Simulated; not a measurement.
## Worked example: C3H7I + C2HClF2 → C2H4ClI + C3H4F2

Species: C3H7I (2-iodopropane) `CC(C)I`, singlet; C2HClF2 `F/C=C(\F)Cl`, singlet; C2H4ClI `CC(Cl)I`, singlet; C3H4F2 `C/C(F)=C/F`, singlet. The partners trade CH3 for Cl; both sit on C, so the bond types are kept.

Shapes, held fixed at every level: PBE0-D4/def2-TZVP. Programs: an electronic-structure code. Electronic energies: no zero-point or thermal term.

At CCSD(T)/def2-TZVPP; 1 Eh = 2625.50 kJ/mol:

| species | energy (Eh) |
| --- | --- |
| C3H7I | -415.460775 |
| C2HClF2 | -735.827028 |
| C2H4ClI | -835.340602 |
| C3H4F2 | -315.952631 |

Problem. Work out ΔE of the reaction at this level.

Solution. 
1. Products less reactants: (-835.340602) + (-315.952631) − [(-415.460775) + (-735.827028)] = -0.005430 Eh = -14.3 kJ/mol.

Other levels give -21.6 (HF/def2-TZVPP) to -14.3 kJ/mol (MP2/def2-TZVPP). No measured value is set beside it here. For atoms past krypton def2 sets carry core potentials with scalar relativity. Outer-core shells of I are correlated, in sets that cover them unevenly.

Cost: 19 timed runs behind this (inputs of 6 to 11 atoms) needed 1.3 s to 2.6 min of wall time each (median 7.5 s), on 2 to 4 threads of Arm Neoverse V2 (where recorded). Some hosts were shared, so the times are rough. The program was a development build.
